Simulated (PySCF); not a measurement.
Compound: C₇H₂₀BP.
SMILES with atom numbers: `[BH3-:1][P@@H+:2]([CH2:3][CH2:4][CH3:5])[C:6]([CH3:7])([CH3:8])[CH3:9]` (hydrogens: H10, H11, H12 on B1; H13 on P2; H14, H15 on C3; H16, H17 on C4; H18, H19, H20 on C5; H21, H22, H23 on C7; H24, H25, H26 on C8; H27, H28, H29 on C9)

Geometry (PBE0-D3(BJ)/def2-SVP, Å), atoms numbered from 1 in this order:
```xyz
29
C7H20BP angstrom
B      0.1851   -1.1045    1.7967
P      0.1417    0.5445    0.8222
C      1.6548    0.8446   -0.1661
C      2.9310    0.8408    0.6710
C      4.1755    1.0603   -0.1745
C     -1.3189    0.7985   -0.3090
C     -1.2352    2.1498   -1.0168
C     -1.3469   -0.3440   -1.3264
C     -2.5708    0.7456    0.5712
H      1.1462   -0.9971    2.5463
H      0.3501   -1.9549    0.9288
H     -0.8767   -1.2014    2.3928
H      0.0723    1.7116    1.6301
H      1.5525    1.7952   -0.7136
H      1.6936    0.0377   -0.9176
H      3.0045   -0.1141    1.2145
H      2.8639    1.6247    1.4453
H      4.1375    2.0241   -0.7074
H      4.2876    0.2673   -0.9311
H      5.0839    1.0580    0.4463
H     -0.3739    2.2122   -1.6985
H     -1.1706    2.9841   -0.3003
H     -2.1424    2.3039   -1.6240
H     -1.3794   -1.3245   -0.8297
H     -2.2440   -0.2492   -1.9597
H     -0.4699   -0.3254   -1.9921
H     -2.5745    1.5516    1.3223
H     -3.4670    0.8708   -0.0580
H     -2.6516   -0.2139    1.1012
```

Computed with PySCF at PBE0/pcSseg-1, non-relativistic, on one gas-phase PBE0-D3(BJ)/def2-SVP geometry that isn't relaxed in the solvent. The solvent is an IEF-PCM continuum (Bondi radii, 1.10 Å for H, scaled by 1.2). The model holds no explicit solvent molecules, cavitation or dispersion.

Gas phase at PBE0/pcSseg-1: HOMO -7.89 eV, LUMO 0.62 eV, dipole 4.96 D.

What does the continuum do to the energy, the frontier levels and the dipole at PBE0/pcSseg-1 in tetrahydrofuran and acetonitrile?

| solvent | ε | E(solvent) − E(gas) (kcal/mol) | polarisation term (kcal/mol) | distortion of the solute (kcal/mol) | HOMO (eV) | LUMO (eV) | dipole (D) |
| --- | --- | --- | --- | --- | --- | --- | --- |
| tetrahydrofuran | 7.426 | -5.84 | -7.10 | 1.26 | -8.04 | 0.92 | 6.48 |
| acetonitrile | 35.69 | -7.08 | -8.99 | 1.91 | -8.07 | 0.98 | 6.85 |

The first energy column is the sum of the next two and covers electrostatics alone. From tetrahydrofuran to acetonitrile the lowering changes by a factor 1.21, Onsager's factor (ε − 1)/(2ε + 1) by 1.18 and ε itself by 4.8.

Which radius a makes the point-dipole formula ΔE = −[(ε − 1)/(2ε + 1)]·μ²/a³ give the value in acetonitrile, with the gas-phase dipole?

μ = 1.951 au and |ΔE| = 0.01129 Eh give a = 2.88 Å; the farthest nucleus lies 4.79 Å from the centroid of the nuclei, so such a sphere wouldn't even hold the nuclei. The formula assumes a rigid point dipole at the centre of a sphere.

Give the dipole vector in the frame of the coordinates (D, pointing from negative to positive charge), gas and acetonitrile.

Gas (-0.11, 3.82, -3.16), solvent (-0.19, 5.39, -4.23). Its length changes by +38 % and its direction by 2°.

Which IAO charges (PBE0/pcSseg-1) respond most in acetonitrile (means over atoms taken as equivalent)?

| atoms | environment | gas (e) | solvent (e) | change |
| --- | --- | --- | --- | --- |
| H13 | P–H hydrogen | -0.036 | -0.014 | +0.022 |
| H10/H11/H12 | B–H hydrogen | +0.005 | -0.011 | -0.016 |
| H14 | methylene hydrogen | +0.140 | +0.155 | +0.015 |
| B1 | four-coordinate boron | -0.675 | -0.689 | -0.014 |
| H16 | methylene hydrogen | +0.152 | +0.140 | -0.012 |
| C6 | sp3 carbon bound to phosphorus | -0.117 | -0.112 | +0.005 |
| H15 | methylene hydrogen | +0.150 | +0.156 | +0.006 |
| H17 | methylene hydrogen | +0.130 | +0.135 | +0.005 |
| C5 | methyl carbon | -0.406 | -0.410 | -0.004 |
| C7/C8/C9 | methyl carbon | -0.409 | -0.413 | -0.004 |
| H21 (×9) | methyl hydrogen | +0.141 | +0.143 | +0.002 |
| P2 | phosphorus bonded to B, 2 C and H | +0.884 | +0.887 | +0.003 |

Which Mayer bond orders change most in acetonitrile?

```csv
bond,length (Å),gas,solvent,change
B1–P2,1.916,0.861,0.887,+0.026
P2–C3,1.832,0.952,0.967,+0.015
B1–H11,1.226,0.914,0.928,+0.014
P2–C6,1.865,0.898,0.910,+0.012
B1–H10,1.224,0.929,0.941,+0.012
B1–H12,1.221,0.942,0.950,+0.008
C6–C7,1.528,0.990,0.995,+0.005
C3–H14,1.102,0.924,0.919,-0.005
```

Time and hardware: 3 timed runs behind this (PBE0/pcSseg-1 NMR shielding; inputs of 29 atoms) needed 77 to 88 s of wall time each, on one thread of Intel Xeon Platinum 8488C. The hosts were shared, so the times are rough.
